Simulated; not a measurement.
`N[SiH](Cl)Br` + BH₃ → `B[SiH](Cl)Br` + NH₃ at 500 K and 1 bar (formal exchange of groups at the Si–N bond).

Calculated with an electronic-structure code (gas phase, PBE0-D4/def2-TZVP geometries, no zero-point term in ΔE). CCSD(T)/CBS adds triple-zeta CCSD(T) − MP2 to the extrapolated MP2 energy (def2 sets, frozen cores). This one scheme is used for every species. For Br outer-core shells are correlated without core-valence functions, which leaves a few kJ/mol of doubt a bond. Scalar relativity is left out up to krypton. Each species was taken in one conformer, which may not be the lowest. Close contacts that the SMILES don't draw, and that count in the energies: Br···B 2.50 Å in `B[SiH](Cl)Br`.

| species | CCSD(T)/CBS energy (Eh) | H − E (kJ/mol) | S (J/(mol·K)) |
| --- | --- | --- | --- |
| `N[SiH](Cl)Br` | -3378.82013 | 139.0 | 392.9 |
| BH₃ | -26.55200 | 86.8 | 208.8 |
| `B[SiH](Cl)Br` | -3348.83268 | 124.7 | 393.7 |
| NH₃ | -56.50880 | 108.2 | 211.8 |

H − E and S are ideal-gas, rigid-rotor, harmonic terms from PBE0-D4/def2-TZVP, for one conformer and one mirror image of each species. 1 Eh = 2625.50 kJ/mol, R = 8.31446 J/(mol·K).

Question: By hand: ΔE, ΔH, ΔS and ΔG.

Answer: ΔE = (-3348.83268) + (-56.50880) − (-3378.82013) − (-26.55200) = 0.03065 Eh = 80.5 kJ/mol. Δ(H − E) = 124.7 + 108.2 − 139.0 − 86.8 = 7.1, so ΔH = 87.6 kJ/mol. ΔS = 393.7 + 211.8 − 392.9 − 208.8 = 3.8 J/(mol·K). ΔG = 87.6 − 500 × (3.8)/1000 = 85.7 kJ/mol.

Question: By hand: the equilibrium constant, and the temperature at which ΔG would vanish if ΔH and ΔS stayed fixed.

Answer: log₁₀ K = −ΔG/(RT ln 10) = -9.0. ΔG = 0 at ΔH/ΔS = 23053 K, far beyond where these terms or the molecules hold.

The number of gas molecules stays the same, so ΔS is small and ΔH decides. A doubt of 5 kJ/mol in ΔE shifts log₁₀ K by 0.5 here. Other conformers and mirror images would add mixing entropy, several J/(mol·K) or more a flexible species. These are equilibria of isolated gas molecules and say nothing of rates. Largest T1 diagnostic: 0.010 (customary marks: 0.02 for closed shells, 0.045 for open ones).

Wall-clock times of runs on species here (4 to 7 atoms): PBE0-D4/def2-TZVP relaxation (4 runs), 2 to 40 s each; PBE0-D4/def2-TZVP vibrational analysis (4 runs), 3.5 s to 2.4 min each. They ran on 2 to 4 threads of various AMD EPYC and Arm Neoverse processors (where recorded). Some hosts were shared, and the program was a development build.
